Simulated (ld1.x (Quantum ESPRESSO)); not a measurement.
# Logarithmic derivatives: hydrogen, PAW

ld1.x (Quantum ESPRESSO) 7.5 input, shortened:

```
&input
   title='H', zed=1., rel=1, dft='REVPBE', iswitch=3,
   config='1s1 2p-2'
 /
 &inputp
   pseudotype=3, lpaw=.true., tm=.true., lloc=1,
   nlcc=.false.,
   which_augfun='PSQ', rmatch_augfun_nc=.true.
 /
3
1S  1  0   1.00   0.00  0.70  0.85  0.0
1S  1  0   0.00  -0.15  0.70  0.85  0.0
2P  2  1  -2.00  -0.20  0.70  0.70  0.0
 &test
   configts(1)='1s1'
 /
```

The phase is arctan(r·u′/u) with u = r·R(r), unwrapped; energies in Ry, scanned from -2 to 5 Ry. A pole is an energy at which the radial function vanishes at the test radius. The pseudo phase is shifted by a multiple of π to meet the all-electron one at the reference energy, and phase errors are pseudo minus all-electron; the curves can meet again beyond the range given. Levels narrower than the energy grid can be missing from the lists of poles.

Question: For each channel, where are the poles, and over which energies does the pseudopotential scatter like the atom?

Answer:

| channel | radius (bohr) | reference energy (Ry) | poles, all-electron | poles, pseudo | unbroken range about the reference energy with phases within 0.05 rad | phase error 1 Ry above the reference energy (rad) |
| --- | --- | --- | --- | --- | --- | --- |
| s | 0.94 | -0.48 | none | none | the whole range | -0.000 |
| p | 0.94 | -0.20 | none | none | the whole range | +0.000 |

Phases in the p channel:

```
E (Ry)  all-electron  pseudo
 -2.00         1.106   1.106
 -1.76         1.097   1.097
 -1.52         1.088   1.088
 -1.28         1.078   1.078
 -1.04         1.067   1.067
 -0.80         1.056   1.056
 -0.56         1.044   1.044
 -0.32         1.032   1.032
 -0.08         1.019   1.019
  0.16         1.005   1.005
  0.40         0.990   0.990
  0.64         0.975   0.975
  0.88         0.958   0.958
  1.12         0.940   0.940
  1.36         0.921   0.921
  1.60         0.900   0.900
  1.84         0.878   0.878
  2.08         0.855   0.855
  2.32         0.829   0.830
  2.56         0.802   0.802
  2.80         0.772   0.772
  3.04         0.740   0.740
  3.28         0.706   0.706
  3.52         0.668   0.668
  3.76         0.627   0.627
  4.00         0.582   0.583
  4.24         0.534   0.534
  4.48         0.482   0.482
  4.72         0.425   0.425
  4.96         0.364   0.364
```

The run behind this took 0.4 s of wall time on one thread (processor not recorded).
